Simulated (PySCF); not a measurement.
PySCF input file for isocyanic acid anion (CHNO), SMILES O=C=N (connectivity only; charge and spin as stated), charge -1, multiplicity 2, r2SCAN/def2-TZVPD. Coordinates come from a B3LYP-D3(BJ)/def2-TZVPD optimisation. The multiplicity is an assumed one; other spin states were not compared.

```python
import numpy as np
from pyscf import gto, scf, dft, lo
from pyscf.data import radii
from pyscf.prop.polarizability import uks as pol

mol = gto.M(
    atom='''
    N    -0.22663094    1.13803253    0.00000000
    C     0.31567626   -0.04267105    0.00000000
    O    -0.10091764   -1.19439601   -0.00000000
    H     0.49970013    1.84496667   -0.00000001
    ''',
    basis='def2-TZVPD',
    charge=-1,
    spin=1,
    max_memory=1600,
    verbose=4,
)
mf = dft.UKS(mol, xc='r2scan').density_fit(auxbasis='def2-universal-jkfit')
mf.grids.level = 4
mf.conv_tol = 1e-10
mf.max_cycle = 100
mf.kernel()
fine, coarse = mf.grids, dft.Grids(mol).set(level=1).build(with_non0tab=True)
for _ in range(3):  # follow internal instabilities
    mf.grids = coarse
    mo, _, stable, _ = mf.stability(return_status=True, nroots=4)
    mf.grids = fine
    if stable:
        break
    mf.kernel(mf.make_rdm1(mo, mf.mo_occ))
mf.analyze()

# [left out here: the lines that compute and print the populations, bond orders and multipoles]
```

It prints:

```
[...]
MO #112 energy= 6.07143412482524   | 6.10146417039962   occ= 0 | 0
MO #113 energy= 6.49155907685995   | 6.51066293672573   occ= 0 | 0
MO #114 energy= 6.7488957727865    | 6.77933693902738   occ= 0 | 0
MO #115 energy= 6.76363152900738   | 6.78462786733812   occ= 0 | 0
MO #116 energy= 6.77918507220237   | 6.81322513886737   occ= 0 | 0
MO #117 energy= 6.91780100759305   | 6.95307590906063   occ= 0 | 0
MO #118 energy= 7.14768728322632   | 7.15812872789225   occ= 0 | 0
MO #119 energy= 7.28310424581435   | 7.32071223050451   occ= 0 | 0
MO #120 energy= 7.53725515409668   | 7.55666332487349   occ= 0 | 0
MO #121 energy= 23.320154255421    | 23.3215687902481   occ= 0 | 0
MO #122 energy= 32.4336106122361   | 32.4345107453457   occ= 0 | 0
MO #123 energy= 44.2635592213462   | 44.2652368544866   occ= 0 | 0

To work with the spin densities directly, `use mulliken_meta_spin()` only printing them here.

 ** Mulliken spin pop alpha/beta on meta-lowdin orthogonal AOs **
 ** Mulliken Spin Density (per AO)  **
spin_pop of  0 N 1s       -0.00000
spin_pop of  0 N 2s       -0.00336
spin_pop of  0 N 3s        0.01361
spin_pop of  0 N 4s        0.01094
spin_pop of  0 N 5s        0.01099
spin_pop of  0 N 6s        0.00360
spin_pop of  0 N 2px       0.11668
spin_pop of  0 N 2py       0.01543
spin_pop of  0 N 2pz      -0.01950
spin_pop of  0 N 3px       0.00287
spin_pop of  0 N 3py       0.00063
spin_pop of  0 N 3pz      -0.00019
spin_pop of  0 N 4px       0.00037
spin_pop of  0 N 4py       0.00080
spin_pop of  0 N 4pz       0.00003
spin_pop of  0 N 3dxy     -0.00012
spin_pop of  0 N 3dyz     -0.00002
spin_pop of  0 N 3dz^2     0.00104
spin_pop of  0 N 3dxz     -0.00016
spin_pop of  0 N 3dx2-y2    0.00014
spin_pop of  0 N 4dxy      0.00021
spin_pop of  0 N 4dyz      0.00003
spin_pop of  0 N 4dz^2     0.00011
spin_pop of  0 N 4dxz     -0.00005
spin_pop of  0 N 4dx2-y2    0.00024
spin_pop of  0 N 5dxy      0.00109
spin_pop of  0 N 5dyz     -0.00006
spin_pop of  0 N 5dz^2    -0.00001
spin_pop of  0 N 5dxz     -0.00000
spin_pop of  0 N 5dx2-y2    0.00069
spin_pop of  0 N 4f-3      0.00004
spin_pop of  0 N 4f-2      0.00000
spin_pop of  0 N 4f-1      0.00004
spin_pop of  0 N 4f+0      0.00002
spin_pop of  0 N 4f+1      0.00012
spin_pop of  0 N 4f+2     -0.00001
spin_pop of  0 N 4f+3      0.00035
spin_pop of  1 C 1s       -0.00001
spin_pop of  1 C 2s        0.16773
spin_pop of  1 C 3s        0.04979
spin_pop of  1 C 4s        0.01224
spin_pop of  1 C 5s        0.01547
spin_pop of  1 C 6s        0.01131
spin_pop of  1 C 2px       0.32920
spin_pop of  1 C 2py      -0.00827
spin_pop of  1 C 2pz       0.02139
spin_pop of  1 C 3px       0.00395
spin_pop of  1 C 3py       0.00014
spin_pop of  1 C 3pz       0.00012
spin_pop of  1 C 4px       0.00066
spin_pop of  1 C 4py       0.00010
spin_pop of  1 C 4pz       0.00005
spin_pop of  1 C 3dxy      0.00008
spin_pop of  1 C 3dyz     -0.00019
spin_pop of  1 C 3dz^2     0.00022
spin_pop of  1 C 3dxz     -0.00053
spin_pop of  1 C 3dx2-y2    0.00527
spin_pop of  1 C 4dxy      0.00002
spin_pop of  1 C 4dyz     -0.00001
spin_pop of  1 C 4dz^2     0.00011
spin_pop of  1 C 4dxz      0.00004
spin_pop of  1 C 4dx2-y2    0.00560
spin_pop of  1 C 5dxy     -0.00000
spin_pop of  1 C 5dyz      0.00007
spin_pop of  1 C 5dz^2     0.00005
spin_pop of  1 C 5dxz      0.00001
spin_pop of  1 C 5dx2-y2    0.00735
spin_pop of  1 C 4f-3     -0.00011
spin_pop of  1 C 4f-2     -0.00000
spin_pop of  1 C 4f-1      0.00004
spin_pop of  1 C 4f+0      0.00005
spin_pop of  1 C 4f+1      0.00007
spin_pop of  1 C 4f+2     -0.00010
spin_pop of  1 C 4f+3     -0.00004
spin_pop of  2 O 1s       -0.00000
spin_pop of  2 O 2s        0.00528
spin_pop of  2 O 3s        0.00348
spin_pop of  2 O 4s        0.00538
spin_pop of  2 O 5s        0.00916
spin_pop of  2 O 6s        0.00425
spin_pop of  2 O 2px       0.18033
spin_pop of  2 O 2py      -0.00314
spin_pop of  2 O 2pz      -0.00104
spin_pop of  2 O 3px       0.00118
spin_pop of  2 O 3py       0.00084
spin_pop of  2 O 3pz      -0.00010
spin_pop of  2 O 4px       0.00146
spin_pop of  2 O 4py       0.00214
spin_pop of  2 O 4pz       0.00011
spin_pop of  2 O 5px       0.00052
spin_pop of  2 O 5py       0.00053
spin_pop of  2 O 5pz       0.00006
spin_pop of  2 O 3dxy      0.00023
spin_pop of  2 O 3dyz     -0.00006
spin_pop of  2 O 3dz^2     0.00023
spin_pop of  2 O 3dxz     -0.00001
spin_pop of  2 O 3dx2-y2    0.00060
spin_pop of  2 O 4dxy     -0.00005
spin_pop of  2 O 4dyz     -0.00000
spin_pop of  2 O 4dz^2     0.00005
spin_pop of  2 O 4dxz     -0.00001
spin_pop of  2 O 4dx2-y2    0.00084
spin_pop of  2 O 5dxy      0.00052
spin_pop of  2 O 5dyz     -0.00002
spin_pop of  2 O 5dz^2    -0.00001
spin_pop of  2 O 5dxz      0.00001
spin_pop of  2 O 5dx2-y2    0.00107
spin_pop of  2 O 4f-3     -0.00003
spin_pop of  2 O 4f-2     -0.00000
spin_pop of  2 O 4f-1      0.00003
spin_pop of  2 O 4f+0      0.00001
spin_pop of  2 O 4f+1      0.00002
spin_pop of  2 O 4f+2     -0.00002
spin_pop of  2 O 4f+3      0.00008
spin_pop of  3 H 1s       -0.00659
spin_pop of  3 H 2s        0.01212
spin_pop of  3 H 3s        0.00029
spin_pop of  3 H 2px      -0.00031
spin_pop of  3 H 2py       0.00060
spin_pop of  3 H 2pz      -0.00005
spin_pop of  3 H 3px       0.00003
spin_pop of  3 H 3py       0.00139
spin_pop of  3 H 3pz       0.00012
 ** Mulliken Spin Density (per atom)  **
spin density of  0 N =      0.15661
spin density of  1 C =      0.62187
spin density of  2 O =      0.21392
spin density of  3 H =      0.00761
 ** Mulliken pop alpha/beta on meta-lowdin orthogonal AOs **
 ** Mulliken pop       alpha | beta **
pop of  0 N 1s        0.99996 | 0.99996
pop of  0 N 2s        0.72836 | 0.73172
pop of  0 N 3s        0.01790 | 0.00429
pop of  0 N 4s        0.01137 | 0.00043
pop of  0 N 5s        0.01131 | 0.00032
pop of  0 N 6s        0.00375 | 0.00015
pop of  0 N 2px       0.78823 | 0.67155
pop of  0 N 2py       0.58200 | 0.56657
pop of  0 N 2pz       0.73362 | 0.75312
pop of  0 N 3px       0.00547 | 0.00260
pop of  0 N 3py       0.00264 | 0.00201
pop of  0 N 3pz       0.00466 | 0.00485
pop of  0 N 4px       0.00085 | 0.00048
pop of  0 N 4py       0.00123 | 0.00043
pop of  0 N 4pz       0.00015 | 0.00011
pop of  0 N 3dxy      0.00134 | 0.00146
pop of  0 N 3dyz      0.00005 | 0.00006
pop of  0 N 3dz^2     0.00242 | 0.00138
pop of  0 N 3dxz      0.00114 | 0.00129
pop of  0 N 3dx2-y2    0.00140 | 0.00126
pop of  0 N 4dxy      0.00042 | 0.00021
pop of  0 N 4dyz      0.00035 | 0.00033
pop of  0 N 4dz^2     0.00030 | 0.00019
pop of  0 N 4dxz      0.00007 | 0.00012
pop of  0 N 4dx2-y2    0.00035 | 0.00011
pop of  0 N 5dxy      0.00152 | 0.00042
pop of  0 N 5dyz      0.00075 | 0.00081
pop of  0 N 5dz^2     0.00009 | 0.00010
pop of  0 N 5dxz      0.00001 | 0.00001
pop of  0 N 5dx2-y2    0.00095 | 0.00026
pop of  0 N 4f-3      0.00015 | 0.00011
pop of  0 N 4f-2      0.00000 | 0.00000
pop of  0 N 4f-1      0.00014 | 0.00009
pop of  0 N 4f+0      0.00012 | 0.00010
pop of  0 N 4f+1      0.00022 | 0.00011
pop of  0 N 4f+2      0.00002 | 0.00003
pop of  0 N 4f+3      0.00060 | 0.00026
pop of  1 C 1s        0.99995 | 0.99996
pop of  1 C 2s        0.62157 | 0.45384
pop of  1 C 3s        0.05486 | 0.00507
pop of  1 C 4s        0.01273 | 0.00049
pop of  1 C 5s        0.01565 | 0.00018
pop of  1 C 6s        0.01134 | 0.00003
pop of  1 C 2px       0.67917 | 0.34997
pop of  1 C 2py       0.41897 | 0.42724
pop of  1 C 2pz       0.42860 | 0.40720
pop of  1 C 3px       0.00562 | 0.00167
pop of  1 C 3py       0.00699 | 0.00685
pop of  1 C 3pz       0.00084 | 0.00072
pop of  1 C 4px       0.00092 | 0.00026
pop of  1 C 4py       0.00098 | 0.00088
pop of  1 C 4pz       0.00028 | 0.00023
pop of  1 C 3dxy      0.00288 | 0.00280
pop of  1 C 3dyz      0.00467 | 0.00486
pop of  1 C 3dz^2     0.00079 | 0.00058
pop of  1 C 3dxz      0.00016 | 0.00068
pop of  1 C 3dx2-y2    0.00673 | 0.00146
pop of  1 C 4dxy      0.00036 | 0.00034
pop of  1 C 4dyz      0.00078 | 0.00079
pop of  1 C 4dz^2     0.00013 | 0.00002
pop of  1 C 4dxz      0.00005 | 0.00001
pop of  1 C 4dx2-y2    0.00576 | 0.00016
pop of  1 C 5dxy      0.00136 | 0.00137
pop of  1 C 5dyz      0.00200 | 0.00193
pop of  1 C 5dz^2     0.00016 | 0.00010
pop of  1 C 5dxz      0.00002 | 0.00002
pop of  1 C 5dx2-y2    0.00756 | 0.00021
pop of  1 C 4f-3      0.00033 | 0.00043
pop of  1 C 4f-2      0.00002 | 0.00002
pop of  1 C 4f-1      0.00049 | 0.00045
pop of  1 C 4f+0      0.00017 | 0.00012
pop of  1 C 4f+1      0.00013 | 0.00007
pop of  1 C 4f+2      0.00011 | 0.00021
pop of  1 C 4f+3      0.00061 | 0.00065
pop of  2 O 1s        0.99997 | 0.99998
pop of  2 O 2s        0.85024 | 0.84496
pop of  2 O 3s        0.00905 | 0.00557
pop of  2 O 4s        0.00615 | 0.00077
pop of  2 O 5s        0.00944 | 0.00028
pop of  2 O 6s        0.00434 | 0.00009
pop of  2 O 2px       0.90434 | 0.72401
pop of  2 O 2py       0.76455 | 0.76768
pop of  2 O 2pz       0.81278 | 0.81382
pop of  2 O 3px       0.00212 | 0.00094
pop of  2 O 3py       0.00176 | 0.00092
pop of  2 O 3pz       0.00063 | 0.00074
pop of  2 O 4px       0.00160 | 0.00014
pop of  2 O 4py       0.00265 | 0.00051
pop of  2 O 4pz       0.00056 | 0.00045
pop of  2 O 5px       0.00067 | 0.00016
pop of  2 O 5py       0.00068 | 0.00015
pop of  2 O 5pz       0.00035 | 0.00028
pop of  2 O 3dxy      0.00189 | 0.00165
pop of  2 O 3dyz      0.00085 | 0.00091
pop of  2 O 3dz^2     0.00135 | 0.00113
pop of  2 O 3dxz      0.00015 | 0.00016
pop of  2 O 3dx2-y2    0.00331 | 0.00272
pop of  2 O 4dxy      0.00025 | 0.00030
pop of  2 O 4dyz      0.00004 | 0.00004
pop of  2 O 4dz^2     0.00026 | 0.00021
pop of  2 O 4dxz      0.00002 | 0.00003
pop of  2 O 4dx2-y2    0.00121 | 0.00037
pop of  2 O 5dxy      0.00088 | 0.00035
pop of  2 O 5dyz      0.00061 | 0.00063
pop of  2 O 5dz^2     0.00003 | 0.00004
pop of  2 O 5dxz      0.00003 | 0.00002
pop of  2 O 5dx2-y2    0.00124 | 0.00017
pop of  2 O 4f-3      0.00013 | 0.00016
pop of  2 O 4f-2      0.00003 | 0.00003
pop of  2 O 4f-1      0.00016 | 0.00012
pop of  2 O 4f+0      0.00004 | 0.00003
pop of  2 O 4f+1      0.00003 | 0.00001
pop of  2 O 4f+2      0.00003 | 0.00005
pop of  2 O 4f+3      0.00027 | 0.00019
pop of  3 H 1s        0.39027 | 0.39686
pop of  3 H 2s        0.01449 | 0.00237
pop of  3 H 3s        0.00175 | 0.00146
pop of  3 H 2px       0.00163 | 0.00194
pop of  3 H 2py       0.00110 | 0.00051
pop of  3 H 2pz       0.00350 | 0.00355
pop of  3 H 3px       0.00152 | 0.00149
pop of  3 H 3py       0.00165 | 0.00026
pop of  3 H 3pz       0.00174 | 0.00162
In total            12.00000 | 11.00000
 [note: PySCF takes these on meta-Lowdin orbitals]
 ** Mulliken atomic charges   ( Nelec_alpha | Nelec_beta ) **
charge of  0N =     -0.65119  (     3.90390      3.74729 )
charge of  1C =      0.03438  (     3.29374      2.67187 )
charge of  2O =     -0.55549  (     4.38470      4.17079 )
charge of  3H =      0.17229  (     0.41766      0.41005 )

WARN: System has nonzero charge -1; the dipole moment is origin-dependent.
Location of origin: [0. 0. 0.]

Dipole moment(X, Y, Z, Debye):  0.59202,  0.76916, -0.00000
Mulliken charges [-0.4264 -0.8034 -0.0285  0.2583] spin [ 0.0668  1.4516 -0.373  -0.1454]
lowdin charges [-0.0851 -0.7153 -0.1497 -0.0499] spin [0.1825 0.5676 0.2316 0.0182]
meta_lowdin charges [-0.6512  0.0344 -0.5555  0.1723] spin [0.1566 0.6219 0.2139 0.0076]
bond order N1-C2: Mayer 1.719, Wiberg (Lowdin) 2.538
bond order N1-O3: Mayer -0.002, Wiberg (Lowdin) 0.615
bond order C2-O3: Mayer 0.283, Wiberg (Lowdin) 3.048
bond order N1-H4: Mayer 0.938, Wiberg (Lowdin) 1.149
bond order C2-H4: Mayer -0.384, Wiberg (Lowdin) 0.353
bond order O3-H4: Mayer 0.159, Wiberg (Lowdin) 0.068
dipole / D [ 0.592   0.7692 -0.    ] traceless quadrupole (Buckingham) / D A [[-0.1601  2.9363 -0.    ]
 [ 2.9363 -3.2229 -0.    ]
 [-0.     -0.      3.383 ]]
ESP charges [-0.5542 -0.2264 -0.3914  0.1719]
Isotropic polarizability 61.8625246701
Polarizability anisotropy 21.7012848905
```

The calculation finished and met its thresholds. The highest occupied α orbital lies at +0.084 hartree, so the extra electron may be unbound and held only by the finite basis; the polarisability and multipoles (and the populations) belong to this basis. With these diffuse functions the Mulliken and Löwdin populations and the bond orders built on them are unreliable: the C–O values of 0.283 (Mayer) and 3.048 (Wiberg) do not describe the bond.

Cost: very roughly 2.7 core-minutes.
